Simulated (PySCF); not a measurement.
Lowest empty level (eV) of eight halogen compounds: PBE beside CAM-B3LYP, computed with PySCF for isolated molecules in the bases named; differences from unrounded values. The eight are the first of their class met in an unordered collection, after screening for sound electronic states; none was chosen by its value. Each molecule has one DFT geometry for both levels.

| molecule | basis | CAM-B3LYP | PBE | difference |
|---|---|---|---|---|
| 2-fluorocyclopenta-1,3-diene (C5H5F), SMILES FC1=CCC=C1 | def2-TZVP | 0.46 | -1.59 | -2.04 |
| C5H5Cl, SMILES Cl/C=C\C#CC | def2-TZVP | 0.12 | -1.84 | -1.96 |
| C5H7F, SMILES C=C1[C@@H](F)CC1 | def2-TZVP | 0.90 | -1.20 | -2.09 |
| 1-bromo-1,1-dichloroethane (C2H3BrCl2), SMILES CC(Cl)(Cl)Br | def2-TZVP | -0.27 | -2.43 | -2.16 |
| 3-bromo-1,1-difluoropropa-1,2-diene (C3HBrF2), SMILES FC(F)=C=CBr | def2-TZVP | -0.19 | -2.29 | -2.10 |
| Se(F)(NMe2) (C2H6FNSe), SMILES CN(C)[Se]F | def2-TZVP | 0.08 | -1.94 | -2.01 |
| C4H5Br, SMILES C=C/C=C/Br | def2-TZVP | -0.15 | -2.14 | -1.99 |
| C₄H₇Cl, SMILES CC(C)=CCl | def2-TZVP | 1.30 | -0.81 | -2.12 |

PBE lies below CAM-B3LYP in 8 and above it in 0 of the eight; the mean signed difference is -2.06 and the largest -2.16 eV.
